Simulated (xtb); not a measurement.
Species: HFOSi, SMILES `O[Si]F` (charge 0, multiplicity 1).

Question: Give a relaxed geometry from xtb with GFN2-xTB.

Answer: One answer among several that fit: the end point of this relaxation (other conformers can exist; outside a Z-matrix the atoms follow the SMILES, hydrogens last).
Z-matrix (Å, degrees):
```
O
H 1 0.9597
Si 1 1.6071 2 126.14
F 3 1.6477 1 98.76 2 -0.05
```
